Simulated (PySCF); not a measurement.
CH4AlO, doublet, at a GFN2-xTB geometry (such geometries of metal compounds can be far from the true shape) (the spin is typed, not shown lowest).

PySCF was given this input:
```python
from pyscf import gto, scf, dft

mol = gto.Mole()
mol.atom = '''
    Al    0.481131   -0.048777    0.114651
    C    -0.385849    1.347536   -1.098157
    H    -1.119634    1.958684   -0.566734
    H    -0.897733    0.894329   -1.950760
    H     0.378071    2.021320   -1.493836
    O    -0.206980   -1.291608    0.960098
    H    -0.644475   -1.992582    1.429023
'''
mol.basis = 'def2-sv(p)'
mol.charge = 0
mol.spin = 1
mol.verbose = 3
mol.build()

mf = dft.UKS(mol)
mf.xc = 'm062x'
mf.kernel()
mf.analyze()
```

Problem. What does this run give for the <S^2>, HOMO energy, dipole moment, nuclear repulsion energy?

Solution. 
The <S^2> is 0.753, the HOMO energy is -5.57 eV and the dipole moment is 1.29 D. The nuclear repulsion energy comes out as 89.9949 Eh.

These values belong to the state on which the SCF converged, which isn't shown to be the lowest.
